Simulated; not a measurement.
Basis sets compared for trans-NiH2(CO)2 (C₂H₂NiO₂). The state is a singlet with charge 0. Geometry PBE-D4/def2-SVP. The program on 2 threads of Intel Xeon Platinum 8375C on a shared host; times are rough, and most runs start from earlier orbitals.

```xyz
7

Ni    0.0046   -0.0069   -0.0034
H    -1.3935   -0.5717   -0.0849
C    -0.1774    0.6733   -1.6095
O    -0.2994    1.1248   -2.6632
H     1.4032    0.5569    0.0779
C     0.1765   -0.6719    1.6100
O     0.2859   -1.1046    2.6730
```

The 6-31G sets use Cartesian d functions. B3LYP takes the VWN-RPA correlation.

Binding counts from free atoms (Ni triplet, H doublet, C triplet, O triplet) in the same basis, without a counterpoise term.

| level | functions | energy (Eh) | HOMO (eV) | LUMO (eV) | binding per atom (eV) | wall time |
| --- | --- | --- | --- | --- | --- | --- |
| HF/STO-3G | 40 | -1713.6208 | -5.33 | 4.59 | – | 0.91 s |
| HF/6-31G | 69 | -1732.9708 | -10.53 | 0.34 | 1.74 | 1.3 s |
| HF/def2-TZVP | 181 | -1733.4328 | -10.48 | 1.00 | 2.22 | 4.1 s |
| PBE-D4/def2-SVP | 97 | -1735.3523 | -5.85 | -3.47 | 4.80 | 1.5 s |
| PBE-D4/def2-TZVP | 181 | -1735.8480 | -6.23 | -3.68 | 4.66 | 3.8 s |
| PBE-D4/def2-TZVPD | 220 | -1735.8497 | -6.27 | -3.77 | 4.66 | 4.8 s |
| r2SCAN-D4/def2-TZVP (with forces) | 181 | -1736.1869 | -6.41 | -3.58 | 4.46 | 7.5 s |
| r2SCAN-D4/def2-TZVPD | 220 | -1736.1880 | -6.43 | -3.65 | 4.46 | 8.5 s |
| B3LYP-D4/6-31G | 69 | -1735.8955 | -7.30 | -3.12 | 4.03 | 2.2 s |
| B3LYP-D4/def2-TZVP | 181 | -1736.3447 | -7.81 | -2.97 | 4.28 | 4.7 s |
| PBE0-D4/def2-SVP | 97 | -1735.3001 | -7.80 | -2.55 | 4.36 | 2.7 s |
| PBE0-D4/def2-TZVP (with forces) | 181 | -1735.7892 | -8.02 | -2.72 | 4.27 | 6 s |
| PBE0-D4/def2-TZVPD | 220 | -1735.7906 | -8.06 | -2.83 | 4.27 | 8.1 s |

Q: Estimate the rows for PBE0-D4/def2-QZVPP.

A: 
| level | functions | energy (Eh) | HOMO (eV) | LUMO (eV) | binding per atom (eV) | wall time |
| --- | --- | --- | --- | --- | --- | --- |
| PBE0-D4/def2-QZVPP | 388 | -1735.8366 | -8.05 | -2.83 | 4.28 | 14 s |
